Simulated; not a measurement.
An input meant for Cr(CO)6 (CrC6O6) (charge 0, singlet; atoms displaced at random, 0.15 Å in each coordinate).

```yaml
crystal:
  periodic: [false, false, false]
  atoms:
    - {symbol: Cr, position_ang: [0.033068, -0.095763, -0.077187]}
    - {symbol: C, position_ang: [-0.341998, 0.142976, 1.905414]}
    - {symbol: O, position_ang: [-0.168514, 0.015006, 3.079384]}
    - {symbol: C, position_ang: [0.016858, -0.097789, -1.882024]}
    - {symbol: O, position_ang: [0.131351, -0.120817, -2.918653]}
    - {symbol: C, position_ang: [1.954967, -0.247680, -0.169722]}
    - {symbol: O, position_ang: [3.002623, 0.113798, 0.052747]}
    - {symbol: C, position_ang: [-1.715125, -0.007708, 0.111808]}
    - {symbol: O, position_ang: [-3.152037, 0.192886, -0.151799]}
    - {symbol: C, position_ang: [0.204381, 1.836446, 0.103370]}
    - {symbol: O, position_ang: [-0.088174, 2.920189, -0.418971]}
    - {symbol: C, position_ang: [-0.270981, -1.848358, 0.229642]}
    - {symbol: O, position_ang: [-0.102262, -2.912770, 0.109531]}
basis:
  gaussian: {orbitals: def2-SVP}
hamiltonian: {xc: {name: r2SCAN0}, dispersion: d3bj}
smearing: {width: 0.1}
output: {forces: true}
```

```sh
$ dft run in.yaml --threads 4 --pin off --events-out ev --progress --plain --max-ram 9574MiB
```

Shortened log:

```
Error: YAML parse error: error: line 20 column 1: unknown field `smearing`, expected one of crystal, accuracy, basis, kpoints, hamiltonian, magnetization, projection, total_charge, correlation, batch, efield, external_charges, scf, relax, neb, saddle, md, ramp, phonons, dielectric, real_time, elastic, magnetic_configurations, gw, evaluate, workflow, output, checkpoint, execution
18 |   gaussian: {orbitals: def2-SVP}
19 | hamiltonian: {xc: {name: r2SCAN0}, dispersion: d3bj}
20 | smearing: {width: 0.1}
21 | output: {forces: true}
```

In this input the input holds a key that doesn't belong there. The input was rejected before any iteration.

Run time: the run behind this (13 atoms in its input) lasted 0.05 s of wall time on 4 threads of Intel Xeon Platinum 8259CL. The host was shared, so the time is rough. The program was a development build.
